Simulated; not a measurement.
The scandium ion Sc3+, configuration [Ne] 3s1.5 3p6 4p0.5 (fractional occupations, a model configuration). Method: scalar-relativistic Kohn-Sham, LDA (Slater exchange, Perdew-Wang correlation), spin-polarised, spherical densities, finite nucleus; open shells are filled with parallel spins first; Fermi nuclear charge, rms radius 3.5459 fm; computed with a radial shooting solver on a logarithmic mesh with Libxc functionals.

Unscreened Slater integrals over Kohn-Sham orbitals (eV). They are taken over the spin-up orbitals.

| integral | value |
|---|---|
| F0(4p,4p) | 8.1461 |
| F2(4p,4p) | 4.3498 |
| F0(4p,3p) | 10.422 |
| F2(4p,3p) | 2.5688 |
| G0(4p,3p) | 0.69979 |
| G2(4p,3p) | 0.83535 |
| F0(4p,3s) | 10.495 |
| G1(4p,3s) | 0.84838 |
| F0(4p,2p) | 11.568 |
| F2(4p,2p) | 0.94863 |
| G0(4p,2p) | 0.35426 |
| G2(4p,2p) | 0.38018 |
| F0(3p,3p) | 22.105 |
| F2(3p,3p) | 11.146 |
| F0(3p,3s) | 22.732 |
| G1(3p,3s) | 15.137 |
| F0(3p,2p) | 29.984 |
| F2(3p,2p) | 5.8869 |
| G0(3p,2p) | 2.3527 |
| G2(3p,2p) | 2.4294 |
| F0(3s,3s) | 23.426 |
| F0(3s,2p) | 31.111 |
| G1(3s,2p) | 2.5822 |
| F0(2p,2p) | 80.815 |
| F2(2p,2p) | 37.802 |

Derived for the open shells (J is the average intra-shell exchange parameter used in DFT+U). 4p: J = F2/5 = 0.8700 eV.

Cost: the calculation behind this took 0.13 s on one thread (processor not recorded).
